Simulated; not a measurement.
Reaction (ligand exchange at the Si–N bond): `CN[SiH2]F` + CH₃OH → `CO[SiH2]F` + CH₃NH₂

Calculated with an electronic-structure code (gas phase, PBE0-D4/def2-TZVP geometries, no zero-point term in ΔE). CBS: MP2 limit from def2 TZ/QZ plus the TZ coupled-cluster correction, frozen cores. This one scheme is used for every species. Functionals use def2-TZVPP. One conformer a species, not always the lowest.

`CN[SiH2]F`:

Z-matrix (Å, degrees):
```
C
N 1 1.449
H 1 1.096 2 112.9
H 1 1.094 2 111.2 3 122.0
H 1 1.092 2 109.4 3 -119.7
Si 2 1.693 1 125.5 3 98.3
H 2 1.007 1 113.9 3 -65.7
F 6 1.606 2 114.8 1 -76.1
H 6 1.481 2 108.5 1 41.1
H 6 1.480 2 108.0 1 165.7
```

CH₃OH:

Z-matrix (Å, degrees):
```
C
O 1 1.409
H 1 1.097 2 112.4
H 1 1.090 2 107.0 3 -118.5
H 1 1.097 2 112.4 3 123.0
H 2 0.959 1 108.5 3 -61.6
```

`CO[SiH2]F`:

```xyz
9

C     0.678    1.079   -0.517
O    -0.064   -0.098   -0.759
Si   -0.704   -1.051    0.387
F     0.435   -1.835    1.187
H     1.722    0.838   -0.295
H     0.644    1.696   -1.416
H     0.263    1.654    0.319
H    -1.547   -2.044   -0.305
H    -1.427   -0.240    1.398
```

CH₃NH₂:

```xyz
7

C    -0.508   -0.238   -0.093
N     0.847    0.282   -0.164
H    -1.017   -0.094    0.871
H    -0.496   -1.309   -0.307
H    -1.118    0.235   -0.866
H     1.433   -0.152    0.538
H     0.858    1.276    0.021
```

```
             level  ΔE (kJ/mol)  difference from CCSD(T)/CBS
            PBE-D4        -33.7                          5.5
         r2SCAN-D4        -40.0                         -0.8
           ωB97M-V        -38.7                          0.5
            B2PLYP        -41.6                         -2.4
          PBE-QIDH        -38.2                          1.0
              PBE0        -35.9                          3.3
           LC-ωPBE        -36.3                          2.9
       HF/def2-SVP        -39.4                         -0.2
      MP2/def2-SVP        -35.8                          3.4
     CCSD/def2-SVP        -36.1                          3.1
  CCSD(T)/def2-SVP        -35.8                          3.4
    MP2/def2-TZVPP        -40.0                         -0.8
SCS-MP2/def2-TZVPP        -41.9                         -2.7
SCS-MP2/def2-QZVPP        -41.5                         -2.3
     MP2/CBS(def2)        -38.9                          0.3
    CCSD/CBS(def2)        -40.1                         -0.9
       CCSD(T)/CBS        -39.2                            0
```

Largest T1 diagnostic among the species: 0.011.

Leaving LDA and LC-ωPBE aside and taking each functional with its dispersion term where it has one, the values, not all of them listed here, spread over 9.1 kJ/mol, from B97M-V to revPBE-D4. LDA lies +3.1 kJ/mol from PBE without D4. In def2-TZVPP, CCSD(T) changes the Hartree–Fock value by +8.2 kJ/mol (the triples alone add +0.9 kJ/mol) and MP2 changes it by +8.5 kJ/mol. At CCSD(T), def2-SVP lies +3.5 kJ/mol from the extrapolated value and def2-TZVPP −1.1 kJ/mol.

CCSD(T)/CBS has its own doubt, a few kJ/mol and more with outer-core shells, so smaller differences from it don't rank the levels.

Wall times of runs on species here (6 to 10 atoms): revPBE-D4/def2-TZVPP single point (4 runs), 0.85 to 8.5 s each on 2 threads; PBE0-D4/def2-TZVPP single point (4 runs), 1.1 to 3.2 s each on 2 threads; r2SCAN-D4/def2-TZVPP single point (4 runs), 2.1 to 6 s each on 2 threads; CCSD(T)/def2-TZVPP single point (4 runs), 6.5 to 97 s each on 2 threads, plus one NVIDIA H100 GPU for one of the runs; MP2/def2-QZVPP single point (3 runs), 4.9 to 23 s each on 2 threads; CCSD(T)/def2-QZVPP single point, 87 s on 2 threads. The processor was AMD EPYC 7R13 (where recorded). Some hosts and some GPUs were shared, so the times are rough. The program was a development build.
